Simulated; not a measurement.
Q: Valence configurations of neutral curium (all share [Rn]). Calculated with a radial shooting solver on a logarithmic mesh with Libxc functionals: Dirac Kohn-Sham, PBE, spin-unpolarised, spherical densities, finite nucleus; open shells are shared between the two j in proportion to 2j + 1; Fermi nuclear charge, rms radius 5.8153 fm. Order these by energy: 5f7 6d1 7s2; 5f7 6d2 7s1; 5f8 6d1 7s1; 5f7 6d1 7s1.5 7p0.5; 5f7 6d1 7p2; 5f7.5 6d0.5 7s2; 5f7 6d1 7s1 7p1; 5f7.5 6d2.5; 5f6 6d1 7s2 7p1.

A: From the lowest, in eV above it: 5f7.5 6d0.5 7s2 0.000; 5f8 6d1 7s1 1.569; 5f7 6d1 7s2 1.954; 5f7 6d1 7s1.5 7p0.5 3.649; 5f7 6d2 7s1 4.496; 5f7 6d1 7s1 7p1 5.406; 5f7.5 6d2.5 5.474; 5f7 6d1 7p2 9.083; 5f6 6d1 7s2 7p1 10.103. NIST lists [Rn] 5f7 6d1 7s2 as the ground configuration; this level of theory puts 5f7.5 6d0.5 7s2 lower, by 1.954 eV. The energies are those of spherical spin-averaged densities, not of single terms. No valid solution was reached for [Rn] 5f9 6d1.

Time and hardware: 10 timed runs behind this (1 unconverged or failed) lasted 0.2 to 0.97 s of wall time each (median 0.21 s), on one thread of Arm Neoverse V2. The hosts were shared, so the times are rough.
